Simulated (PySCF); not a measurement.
# Telling isomers of C$_{8}$H$_{9}$N apart by NMR

Single conformer, isolated molecule, no relativistic terms, one averaged value for each set of equivalent atoms. GFN2-xTB geometry; shielding tensors at PBE0/pcSseg-1 (GIAO); PySCF 2.14.0 with density-fitted response routines.

References, each an isolated molecule treated in the same way: $^{1}$H (σ = 31.72 ppm), $^{13}$C (σ = 186.93 ppm) against TMS. Where no couplings were computed, multiplicities follow the n + 1 count of equivalent neighbours, and m marks all less simple cases (inequivalent or close neighbours, rings, F or P nearby). Shifts are as computed. Against solution values, carbons near 30 ppm lie about +3 ppm off and those near 130 ppm about +5 ppm. Of 1211 compounds with measured shifts, 218 miss one by over three times the rms of a fit or turn the order of signals round; such compounds aren't used in these exercises. OH and NH positions are gas-phase values without hydrogen bonding to other molecules.

(1) Tabulate the signals of `C/C=N\c1ccccc1`, `C=C(C)C#C[C@H](C)C#N`, `C=Cc1ccccc1N` and their relative energies.

(2) What is the quickest way to tell C/C=N\c1ccccc1 from C=C(C)C#C[C@H](C)C#N?

(3) What is the quickest way to tell C/C=N\c1ccccc1 from C=Cc1ccccc1N?

(4) What is the quickest way to tell C=C(C)C#C[C@H](C)C#N from C=Cc1ccccc1N?

Results:

(1) 
```json
{"SMILES": "C/C=N\\c1ccccc1", "carbon types": "1×C 6×CH 1×CH3", "δC": "163.9, 155.7, 134.5, 126.9, 121.4, 20.9", "δH": "7.90 (q, 1H), 7.60 (m, 2H), 7.23 (t, 1H), 6.81 (d, 2H), 1.88 (d, 3H)", "E rel. (kcal/mol)": "2.0"}
{"SMILES": "C=C(C)C#C[C@H](C)C#N", "carbon types": "4×C 1×CH 1×CH2 2×CH3", "δC": "134.1, 130.9, 123.2, 93.4, 91.7, 26.5, 22.8, 18.3", "δH": "5.68 (m, 1H), 5.67 (m, 1H), 3.54 (q, 1H), 2.06 (s, 3H), 1.57 (d, 3H)", "E rel. (kcal/mol)": "56.7"}
{"SMILES": "C=Cc1ccccc1N", "carbon types": "2×C 5×CH 1×CH2", "δC": "149.1, 140.4, 135.2, 133.0, 126.9, 122.7, 121.0, 118.1", "δH": "7.63 (d, 1H), 7.39 (m, 1H), 7.02 (m, 1H), 6.94 (m, 1H), 6.73 (d, 1H), 5.92 (m, 1H), 5.53 (m, 1H), 3.52 (br s, 2H)", "E rel. (kcal/mol)": "0.0"}
```

Energies are electronic energies at PBE0/pcSseg-1 on these geometries, without zero-point or thermal terms, each for the one conformer computed, which needn't be the lowest.

(2) Count the carbon signals: 6 against 8. The first has a C=N carbon (CH) at 163.9 ppm, the second a terminal =CH2 carbon at 130.9 ppm. Their most deshielded carbons lie at 163.9 and 134.1 ppm. In the proton spectra the most deshielded non-exchanging signals are 7.90 (q, 1H) and 5.68 (m, 1H).

(3) Count the carbon signals: 6 against 8. The first has a methyl carbon (CH3) at 20.9 ppm, the second a terminal =CH2 carbon at 121.0 ppm. Their most deshielded carbons lie at 163.9 and 149.1 ppm.

(4) Both give the same number of carbon signals, but DEPT or the intensities differ. The first has an allylic methyl carbon (CH3) at 26.5 ppm, the second an alkene CH at 140.4 ppm. Their most deshielded carbons lie at 134.1 and 149.1 ppm. In the proton spectra the most deshielded non-exchanging signals are 5.68 (m, 1H) and 7.63 (d, 1H).

Run times: 3 timed runs behind this (PBE0/pcSseg-1 NMR shielding; inputs of 18 atoms) took 35 s to 2.6 min of wall time each, on one thread of Arm Neoverse N1 or Intel Xeon at 2.5 GHz (where recorded). Some hosts were shared, so the times are rough.
